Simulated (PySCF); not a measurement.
Isomers of C6H9NO.

All values: CAM-B3LYP/def2-SVPD (PySCF) at GFN2-xTB geometries, gas phase, one conformer each. Core orbitals are frozen in the response; Δα² is half the sum of the squared differences of the principal polarisabilities.

Question: Rank by dipole moment, highest first.
A. `[CH3:1][NH:2][c:3]1[cH:4][cH:5][o:6][c:7]1[CH3:8]` with C1–N2–C3–C4 28°
B. `[CH2:1]=[CH:2]/[CH:3]=[CH:4]/[NH:5][C:6]([CH3:7])=[O:8]` with C1–C2–C3–C4 180°, C3–C4–N5–C6 180°, C4–N5–C6–C7 -179°
C. `[O:1]=[CH:2][NH:3][CH:4]1[CH2:5][CH:6]=[CH:7][CH2:8]1` with O1–C2–N3–C4 0°, C2–N3–C4–C5 122°, N3–C4–C5–C6 102°, C4–C5–C6–C7 11°, C6–C7–C8–C4 -12°, N3–C4–C8–C7 -102°
D. `[CH2:1]=[C:2]([CH3:3])/[CH:4]=[CH:5]\[NH:6][CH:7]=[O:8]` with C1–C2–C4–C5 180°, C4–C5–N6–C7 180°, C5–N6–C7–O8 0°
E. `[CH3:1][C:2]#[C:3][C@H:4]([CH3:5])[NH:6][CH:7]=[O:8]` with C3–C4–N6–C7 -126°, C4–N6–C7–O8 0°
F. `[CH3:1][CH2:2][CH2:3][c:4]1[n:5][cH:6][cH:7][o:8]1` with C1–C2–C3–C4 67°, C2–C3–C4–N5 -102°

Answer: E (4.30 D), C (3.99 D), D (3.84 D), B (3.62 D), A (1.65 D), F (1.33 D).

Question: Rank by mean static polarisability, lowest first.
A. `[CH3:1][C:2]#[C:3][C@H:4]([CH3:5])[NH:6][CH:7]=[O:8]` with C3–C4–N6–C7 -126°, C4–N6–C7–O8 0°
B. `[CH2:1]=[C:2]([CH3:3])/[CH:4]=[CH:5]\[NH:6][CH:7]=[O:8]` with C1–C2–C4–C5 180°, C4–C5–N6–C7 180°, C5–N6–C7–O8 0°
C. `c1(N(C)C)ccoc1`
D. `[NH2:1][C:2](=[O:3])[CH:4]1[CH2:5][CH:6]=[CH:7][CH2:8]1` with H–N1–C2–O3 0° and 180°, N1–C2–C4–C5 58°, C2–C4–C5–C6 -105°, C4–C5–C6–C7 -9°, C6–C7–C8–C4 10°, C2–C4–C8–C7 105°
E. `[CH2:1]=[CH:2][CH2:3]/[CH:4]=[CH:5]/[NH:6][CH:7]=[O:8]` with C1–C2–C3–C4 -116°, C2–C3–C4–C5 -117°, C4–C5–N6–C7 179°, C5–N6–C7–O8 1°
F. `[CH2:1]=[CH:2]/[CH:3]=[CH:4]/[NH:5][C:6]([CH3:7])=[O:8]` with C1–C2–C3–C4 180°, C3–C4–N5–C6 180°, C4–N5–C6–C7 -179°

Answer: D (11.34 Å³), C (11.96 Å³), A (12.43 Å³), E (13.53 Å³), B (14.13 Å³), F (14.61 Å³).

All values together:

```
          SMILES  μ (D)  HOMO (eV)  LUMO (eV)  α (Å³)  Δα (Å³)
    CN(C)c1ccoc1   1.77      -6.81       1.28   11.96     5.32
      CCCc1ncco1   1.33      -8.27       1.02   11.48     4.01
      CNc1ccoc1C   1.65      -6.60       1.25   12.07     5.41
   C=CC(C=C)NC=O   3.89      -8.87       0.58   12.47     1.07
 C=C/C=C/NC(C)=O   3.62      -7.33       0.14   14.61    14.56
    CN(C)c1ccco1   1.44      -6.50       1.27   12.22     6.11
   C=CC/C=C/NC=O   3.61      -7.98       0.50   13.53    10.85
 C=C(C)/C=C\NC=O   3.84      -7.50      -0.05   14.13    13.02
CC#C[C@H](C)NC=O   4.30      -8.69       1.01   12.43     5.67
 C=CC(=C)CC(N)=O   3.75      -8.30      -0.10   12.54     5.82
  NC(=O)C1CC=CC1   4.12      -8.56       1.07   11.34     1.86
    O=CNC1CC=CC1   3.99      -8.70       1.10   11.62     3.16
```

Conformers: `[CH3:1][CH2:2][CH2:3][c:4]1[n:5][cH:6][cH:7][o:8]1` with C1–C2–C3–C4 67°, C2–C3–C4–N5 -102°; `[CH3:1][NH:2][c:3]1[cH:4][cH:5][o:6][c:7]1[CH3:8]` with C1–N2–C3–C4 28°; `[CH2:1]=[CH:2][CH:3]([CH:4]=[CH2:5])[NH:6][CH:7]=[O:8]` with C1–C2–C3–C4 -114°, C2–C3–C4–C5 117°, C2–C3–N6–C7 -124°, C3–N6–C7–O8 0°; `[CH2:1]=[CH:2]/[CH:3]=[CH:4]/[NH:5][C:6]([CH3:7])=[O:8]` with C1–C2–C3–C4 180°, C3–C4–N5–C6 180°, C4–N5–C6–C7 -179°; `[CH2:1]=[CH:2][CH2:3]/[CH:4]=[CH:5]/[NH:6][CH:7]=[O:8]` with C1–C2–C3–C4 -116°, C2–C3–C4–C5 -117°, C4–C5–N6–C7 179°, C5–N6–C7–O8 1°; `[CH2:1]=[C:2]([CH3:3])/[CH:4]=[CH:5]\[NH:6][CH:7]=[O:8]` with C1–C2–C4–C5 180°, C4–C5–N6–C7 180°, C5–N6–C7–O8 0°; `[CH3:1][C:2]#[C:3][C@H:4]([CH3:5])[NH:6][CH:7]=[O:8]` with C3–C4–N6–C7 -126°, C4–N6–C7–O8 0°; `[CH2:1]=[CH:2][C:3](=[CH2:4])[CH2:5][C:6]([NH2:7])=[O:8]` with C1–C2–C3–C4 -174°, C2–C3–C5–C6 -69°, C3–C5–C6–N7 -48°, C5–C6–N7–H 7° and 178°; `[NH2:1][C:2](=[O:3])[CH:4]1[CH2:5][CH:6]=[CH:7][CH2:8]1` with H–N1–C2–O3 0° and 180°, N1–C2–C4–C5 58°, C2–C4–C5–C6 -105°, C4–C5–C6–C7 -9°, C6–C7–C8–C4 10°, C2–C4–C8–C7 105°; `[O:1]=[CH:2][NH:3][CH:4]1[CH2:5][CH:6]=[CH:7][CH2:8]1` with O1–C2–N3–C4 0°, C2–N3–C4–C5 122°, N3–C4–C5–C6 102°, C4–C5–C6–C7 11°, C6–C7–C8–C4 -12°, N3–C4–C8–C7 -102°.

Run times: 12 timed runs behind this (TDDFT CAM-B3LYP/def2-SVPD; inputs of 17 atoms) needed 33 s to 2.2 min of wall time each (median 59 s), on one thread of various AMD EPYC, Arm Neoverse and Intel Xeon processors (where recorded). Some hosts were shared, so the times are rough.
